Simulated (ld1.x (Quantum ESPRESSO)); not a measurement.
**Logarithmic derivatives: Am (Z = 95), ultrasoft**

ld1.x (Quantum ESPRESSO) 7.5 input, shortened:

```
&input
   title='Am', zed=95., rel=2, dft='PBESOL', iswitch=3,
   config='[Rn] 5f7 6d0 7s1.5 7p0', rel_dist='average'
 /
 &inputp
   pseudotype=3, tm=.true., lloc=-1, rcloc=2.55,
   nlcc=.false.,
   which_augfun='PSQ', rmatch_augfun_nc=.true.
 /
8
6S  1  0   2.00   0.00  2.20  2.60  0.0
7S  2  0   1.50   0.00  2.20  2.60  0.0
6P  2  1   6.00   0.00  2.70  3.20  0.0
7P  3  1   0.00   0.00  2.70  3.20  0.0
6D  3  2   0.00   0.00  2.60  3.50  0.0
6D  3  2   0.00   0.75  2.60  3.50  0.0
5F  4  3   7.00   0.00  1.60  1.80  0.0
5F  4  3   0.00   1.90  1.60  1.80  0.0
 &test
   configts(1)='5f7 6s2 6p6 6d0 7s1.5 7p0'
 /
```

Open shells are filled in proportion to 2j + 1 (rel_dist='average').

The phase is arctan(r·u′/u) with u = r·R(r), unwrapped; energies in Ry, scanned from -6 to 5 Ry. A pole is an energy at which the radial function vanishes at the test radius. The pseudo phase is shifted by a multiple of π to meet the all-electron one at the reference energy, and phase errors are pseudo minus all-electron; the curves can meet again beyond the range given. Levels narrower than the energy grid can be missing from the lists of poles. n/a: not evaluated, since a narrow level or a reset projector energy made the automatic matching unsafe.

**Question.** For each channel, where are the poles, and over which energies does the pseudopotential scatter like the atom?

**Answer.**

| channel | radius (bohr) | reference energy (Ry) | poles, all-electron | poles, pseudo | unbroken range about the reference energy with phases within 0.05 rad | phase error 1 Ry above the reference energy (rad) |
| --- | --- | --- | --- | --- | --- | --- |
| s | 3.82 | -0.47 | 0.46, 4.89 | 0.46 | n/a | n/a |
| p1/2 | 3.82 | -0.26 | -2.49, 1.16 | -2.49, 1.05, 4.06 | below 1.5 | -0.014 |
| p3/2 | 3.82 | -0.20 | -1.68, 1.71 | -1.95, -1.68, 1.48 | -1.7 to 2.0 | -0.033 |
| d3/2 | 3.82 | -0.31 | 0.04, 3.25 | -1.67, 0.04, 2.99 | -1.5 to 1.3 | -0.000 |
| d5/2 | 3.82 | -0.27 | 0.13, 3.41 | 0.13, 3.44 | -5.6 to 4.9 | -0.000 |
| f5/2 | 3.82 | -0.45 | -0.43, 2.09 | -0.43, 2.09 | the whole range | +0.000 |
| f7/2 | 3.82 | -0.36 | -0.34, 2.13 | -0.34, 2.13 | the whole range | +0.000 |

An occupied level of the Bessel-basis test differs from the generator's by 0.04 Ry, so cutoffs and ghosts were not judged. Its overlap operator is not positive definite in a basis up to 400 Ry (lowest eigenvalue p3/2 -0.36, d3/2 -0.85, d5/2 -0.36), so the file is unfit for use: the generalised eigenproblem breaks down once the basis is large enough, and its test numbers describe a broken file.

Phases in the p3/2 channel:

```csv
E (Ry),all-electron,pseudo
-6.00,1.458,4.600
-5.48,1.452,4.594
-4.96,1.445,4.587
-4.44,1.437,4.579
-3.92,1.426,4.569
-3.40,1.413,4.556
-2.88,1.393,4.540
-2.36,1.360,4.515
-1.84,1.142,1.047
-1.32,-1.783,-1.791
-0.80,-1.893,-1.897
-0.28,-2.152,-2.153
0.24,-3.557,-3.598
0.76,-4.456,-4.489
1.28,-4.639,-4.672
1.80,-4.724,-4.766
2.32,-4.790,-4.856
2.84,-4.870,-5.011
3.36,-5.039,-5.639
3.88,-6.025,-7.287
4.40,-7.483,-7.617
4.92,-7.694,-7.719
```

Run time: the calculation behind this took 5 s (wall time) on one thread (processor not recorded).
